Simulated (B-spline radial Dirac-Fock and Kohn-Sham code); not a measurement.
**Internal conversion coefficients of Mc at 65.5 keV**

Z = 115 (moscovium), transition energy 65.5 keV. Model: a Dirac-Hartree-Slater potential of the neutral atom with a Latter tail (no hole, which puts coefficients of high multipoles low close above an edge), finite nucleus with surface currents. Program: a radial finite-basis atomic code. The K shell is not open to conversion at this energy. Subshells that would emit electrons below 1 keV are left out.

| subshell | electron energy (keV) | E2 | E3 | E4 | M2 | M3 |
| --- | --- | --- | --- | --- | --- | --- |
| L1 | 22.83 | 18.2 | 196 | 1140 | 2110 | 15600 |
| L2 | 23.72 | 339 | 8170 | 74700 | 153 | 859 |
| L3 | 36.48 | 179 | 3700 | 42600 | 797 | 76900 |
| M1 | 53.95 | 7.36 | 154 | 2030 | 669 | 8580 |
| M2 | 54.43 | 102 | 3710 | 66200 | 66.8 | 739 |
| M3 | 57.53 | 57.2 | 1380 | 20600 | 262 | 29400 |
| M4 | 58.33 | 1.14 | 149 | 32000 | 6.51 | 443 |
| M5 | 58.84 | 0.286 | 313 | 29500 | 0.107 | 622 |
| N1 | 62.13 | 2.44 | 58.5 | 908 | 210 | 3000 |
| N2 | 62.38 | 31.0 | 1230 | 24900 | 21.9 | 275 |
| N3 | 63.28 | 17.7 | 444 | 7040 | 81.8 | 9500 |
| N4 | 63.67 | 0.410 | 54.4 | 12300 | 2.40 | 171 |
| N5 | 63.81 | 0.0950 | 116 | 11400 | 0.0381 | 233 |
| N6 | 64.32 | 0.00264 | 0.361 | 21.4 | 0.00125 | 1.15 |
| N7 | 64.36 | 0.00263 | 0.0885 | 98.0 | 0.000481 | 0.0201 |
| total |  | 775 | 20400 | 346000 | 4510 | 151000 |

**Question.** For a pure M3 transition, what fraction of decays emits a photon?

**Answer.** 1/(1 + α) = 6.61e-06 with the total α = 151000; the total includes the outer subshells that are not listed.

Values without a named source are computed, but for edge energies of neutral atoms, which are taken from tables.
